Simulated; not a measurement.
A set of 12 reactions (group exchange), with CCSD(T)/CBS values in kJ/mol:

| reaction | ΔE |
| --- | --- |
| `C[SiH2][AlH][O][SiH3]` + `B[SiH2]Cl` → `[SiH3]B[SiH2]Cl` + `C[SiH2][AlH][OH]` | 116.1 |
| `O[SiH](Cl)Cl` + `O[SiH2]O` → `O[SiH](O)[SiH](Cl)Cl` + H₂O | 117.7 |
| `CB(S)Br` + `CF` → `CB(Br)CF` + H₂S | 75.9 |
| `CS[SiH](N)Cl` + SiH₄ → `CS[SiH](N)[SiH3]` + HCl | 111.7 |
| `O[CH2][SnH3]` + `CCC` → `C[CH](C)[SnH3]` + CH₃OH | -9.5 |
| `FC(F)[SiH2][SiH3]` + CH₄ → `C[SiH2]C(F)F` + SiH₄ | 5.7 |
| `C=NB(O)F` + SiH₄ → `C=NB(F)[SiH3]` + H₂O | 132.2 |
| `O[CH2][SnH3]` + `O/C=C(/F)Cl` → `O[CH2][SnH2][Cl]` + `O/C=C\F` | -173.5 |
| `C=C(Cl)[SiH2]S` + `[AlH3]` → `C=[C]([AlH2])[SiH2]S` + HCl | -90.3 |
| `[F][Ga]([F])[SeH]` + `OC1CC1` → `OC1([SeH])CC1` + `[F][GaH][F]` | 127.4 |
| `C[C@@H]1[AlH][Si@H]1[SiH3]` + `CC(=N)C=O` → `CC(=N)C(C)=O` + `[SiH3][SiH]1[CH2][AlH]1` | -51.4 |
| `[SiH3][O][SnH3]` + `SC1CO1` → `[SiH3]C1(S)CO1` + `[OH][SnH3]` | 114.2 |

Computed with an electronic-structure code on PBE0-D4/def2-TZVP structures; ΔE is electronic, products minus reactants. CCSD(T)/CBS is the MP2 limit (def2-TZVPP, def2-QZVPP) plus CCSD(T) − MP2 in def2-TZVPP, frozen cores. This one scheme is used for every species. Double bonds are as drawn, so ΔE can hold a change between cis and trans. DFT in def2-TZVPP. B3LYP here is the variant with VWN-RPA as its local correlation; programs differ in this. def2 core potentials past Kr. For Br, Ga, Se, Sn outer-core shells are correlated without core-valence functions, which leaves a few kJ/mol of doubt a bond. Scalar relativity is left out up to krypton. Each species was taken in one conformer, which may not be the lowest. Close contacts that the SMILES don't draw, and that count in the energies: S···Al 2.57 Å in `C=[C]([AlH2])[SiH2]S`.

Task: Give the mean, mean absolute and largest difference (level minus CCSD(T)/CBS, kJ/mol) for: PBE-D4, PBE0-D4, B3LYP-D4, B2PLYP, PBE, r2SCAN, PBE0, B3LYP, MP2/def2-TZVPP, CCSD/def2-TZVPP, CCSD(T)/def2-TZVPP, MP2/def2-QZVPP, MP2/CBS(def2), CCSD/CBS(def2). (An estimate is asked.)

Result: Computed: 
| level | mean | mean absolute | largest |
| --- | --- | --- | --- |
| PBE-D4 | -4.6 | 13.1 | -25.9 |
| PBE0-D4 | -2.3 | 7.6 | -15.1 |
| B3LYP-D4 | 1.6 | 2.7 | 8.1 |
| B2PLYP | 4.6 | 4.9 | 10.4 |
| PBE | -2.6 | 11.6 | -26.8 |
| r2SCAN | 1.4 | 4.1 | 14.0 |
| PBE0 | -0.5 | 6.6 | -16.0 |
| B3LYP | 4.7 | 5.2 | 12.8 |
| MP2/def2-TZVPP | 3.0 | 5.5 | 10.5 |
| CCSD/def2-TZVPP | 2.8 | 3.7 | 10.2 |
| CCSD(T)/def2-TZVPP | 1.5 | 2.6 | 9.6 |
| MP2/def2-QZVPP | 2.1 | 4.5 | 9.3 |
| MP2/CBS(def2) | 1.4 | 4.1 | 10.0 |
| CCSD/CBS(def2) | 1.2 | 3.1 | -5.4 |

The largest T1 diagnostic in the set is 0.015, for `C=NB(F)[SiH3]` (customary mark 0.02).

CCSD(T)/CBS is a level of theory with its own doubt, and the functionals carry their triple-zeta basis error, so these figures describe this set and don't rank the functionals.

Wall-clock times of runs on species here (2 to 14 atoms): PBE-D4/def2-TZVPP single point (43 runs), 0.2 to 6.5 s each on 2 to 4 threads, plus one NVIDIA H100 GPU for 2 of the runs; B3LYP-D4/def2-TZVPP single point (43 runs), 0.25 to 11 s each on 2 to 4 threads, plus one NVIDIA H100 GPU for 2 of the runs; PBE0-D4/def2-TZVP relaxation (43 runs), 0.6 s to 3.3 min each on 2 to 4 threads, plus one NVIDIA H100 GPU for 3 of the runs; PBE0-D4/def2-TZVP vibrational analysis (32 runs), 0.8 s to 5.2 min each on 2 to 4 threads, plus one NVIDIA H100 GPU for one of the runs. They ran on various AMD EPYC, Arm Neoverse and Intel Xeon processors (where recorded). Some hosts and some GPUs were shared with other jobs. The program was a development build.
